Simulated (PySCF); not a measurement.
Polarisability and C₆ of Ra (radium, neutral)

[Rn] 7s2, closed-shell 1S. Computed with PySCF 2.14 in aug-cc-pVTZ-X2C, with scalar relativity by spin-free X2C-1e. Coupled (time-dependent) response in atomic units; α is the mean over directions.

```tsv
method	mean α (bohr³)	C₆ (like pair)	S(−4)
B3LYP	234.8	4580	22630
```

S(−4) is the Cauchy moment in α(ω) = α(0) + S(−4) ω² + …

Reference α: 246 ± 4 bohr³ (recommended; Schwerdtfeger and Nagle, table of static dipole polarizabilities (2023 update)).

α(iu) at B3LYP:

```
u (hartree)  α(iu) (bohr³)
          0          234.8
     0.0500          189.9
      0.100          123.7
      0.200          57.36
      0.300          34.27
      0.500          18.31
      0.750          11.17
       1.00          7.707
       1.50          4.378
       2.00          2.858
       3.00          1.524
       5.00         0.6510
```

Spin-orbit coupling, which splits the p, d and f shells strongly at this Z, is absent.
